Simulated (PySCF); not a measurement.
Geometries of 2 isomers of C5H5B, from PBE0-D3(BJ)/def2-SVP geometry optimisation, gas phase (PySCF). One conformer each, no zero-point energy, no frequencies.

Task: Which is lower in electronic energy at this level?
A.
```xyz
11
angstrom
C      3.406   -0.603    0.212
C      2.436    0.122    0.064
B      1.246    1.047   -0.122
C     -0.167    0.522   -0.162
C     -1.320    0.114   -0.195
C     -2.682   -0.375   -0.242
H      4.262   -1.241    0.342
H      1.446    2.234   -0.240
H     -2.879   -0.848   -1.217
H     -3.413    0.437   -0.105
H     -2.855   -1.138    0.534
```
B.
```xyz
11
angstrom
B     -2.796    0.599    2.496
C     -1.660    0.359    1.550
C     -0.727    0.158    0.771
C      0.305   -0.062   -0.091
C      1.230   -0.258   -0.863
C      2.323   -0.494   -1.781
H     -2.980    1.701    2.957
H     -3.531   -0.311    2.799
H      2.850   -1.429   -1.533
H      1.944   -0.588   -2.812
H      3.052    0.331   -1.760
```

Result: A. That is `C#CBC#CC`, 5.4 kcal/mol below the other.

```
  SMILES               atoms numbered as above      E (Eh)  relative (kcal/mol)  relative (kJ/mol)  dipole (D)
C#CBC#CC  [CH:1]#[C:2][BH:3][C:4]#[C:5][CH3:6]  -217.83740                  0.0                0.0        1.96
BC#CC#CC  [BH2:1][C:2]#[C:3][C:4]#[C:5][CH3:6]  -217.82884                  5.4               22.5        3.18
```

Of two timed runs behind this (PBE0-D3(BJ)/def2-SVP geometry optimisation; inputs of 11 atoms), the shorter took 14 s of wall time and the longer 22 s, on one thread of Arm Neoverse V2 (where recorded). Some hosts were shared with other jobs.
